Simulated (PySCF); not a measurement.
Two species compared at the same levels of theory.

First species: C5H7NOSi.
SMILES: `N#CC1=CC[SiH2]OC1`

Second species: Ethanol, C₂H₆O.
InChI=1S/C2H6O/c1-2-3/h3H,2H2,1H3

Levels: B3LYP/def2-SVPD for HOMO energy, LUMO energy, HOMO–LUMO gap and static isotropic polarisability; TDDFT B3LYP/def2-SVPD for lowest singlet excitation; TDA B3LYP/def2-SVPD for lowest triplet excitation (Tamm–Dancoff). Geometries: GFN2-xTB. All species are isolated and taken at one optimised geometry, non-relativistic unless stated. Electronic properties by PySCF.

Dipoles, sizes and rotational constants follow the conformer. The torsions of the flexible species, by atom-mapped SMILES:
- `[CH3:1][CH2:2][OH:3]`: H–O3–C2–C1 -56°

The conformers of `N#CC1=CC[SiH2]OC1` aren't listed.

Values for the first species:

- HOMO energy: -7.52 eV
- LUMO energy: -1.73 eV
- HOMO–LUMO gap: 5.79 eV
- Lowest singlet excitation: 5.51 eV
- Lowest triplet excitation (Tamm–Dancoff): 3.56 eV
- Static isotropic polarisability: 89.9 au

Task: Estimate the same properties for the second species, and the change in each.

Result: 
```csv
property,first,second,second less first
HOMO energy,-7.52 eV,-7.67 eV,-0.15 eV
LUMO energy,-1.73 eV,0.26 eV,+1.99 eV
HOMO–LUMO gap,5.79 eV,7.93 eV,+2.14 eV
lowest singlet excitation,5.51 eV,6.74 eV,+1.23 eV
lowest triplet excitation (Tamm–Dancoff),3.56 eV,6.47 eV,+2.91 eV
static isotropic polarisability,89.9 au,33.0 au,-56.9 au
```

On the first: In wavenumbers S1 is 44500 cm⁻¹ (1 eV = 8065.54 cm⁻¹). The principal polarisabilities are 67.8, 81.0 and 120.8 au; their mean is the isotropic value.

On the second: The principal polarisabilities are 30.7, 33.0 and 35.4 au; their mean is the isotropic value. The 8 singlets span 6.74 to 9.48 eV, and their oscillator strengths add up to 0.20.

Of two timed runs behind this (TDDFT B3LYP/def2-SVPD; inputs of 9 to 15 atoms), the shorter needed 6.2 s of wall time and the longer 94 s, on one thread of Intel Xeon at 2.5 GHz (where recorded). Some hosts were shared with other jobs, which can slow a run.
